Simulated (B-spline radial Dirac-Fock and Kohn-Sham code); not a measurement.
**Bh 3d5/2: cross section and angular parameters**

System: the free bohrium atom in the configuration [Rn] 5f14 6d5 7s2 (predicted ground configuration); threshold 5435.1 eV (orbital energy of the model). Calculated with a radial finite-basis atomic code, using Dirac-Hartree-Slater photoionisation with a Latter tail; cross sections with all multipoles, angular parameters from the dipole term and its interference with E2.

For linearly polarised light dσ/dΩ = σ/(4π) [1 + β P₂(cos θ) + (δ + γ cos²θ) sin θ cos φ], with θ from the polarisation vector and φ the angle between the beam and the projection of the electron momentum on the plane normal to the polarisation.

```csv
hν (eV),σ (kb),β,γ,δ
5630,154,0.428,-0.186,-0.065
5850,139,0.604,-0.346,-0.088
6000,130,0.700,-0.401,-0.076
6190,119,0.795,-0.433,-0.058
8810,42.9,1.211,0.057,0.076
9251.7,37.0,1.230,0.163,0.087
10000,29.2,1.250,0.337,0.104
10400,?,?,?,?
12000,16.6,1.266,0.754,0.140
15000,8.10,1.244,1.260,0.184
```

Task: Give the values at 10400 eV.

Result: σ = 25.9 kb, β = 1.257, γ = 0.426, δ = 0.112.
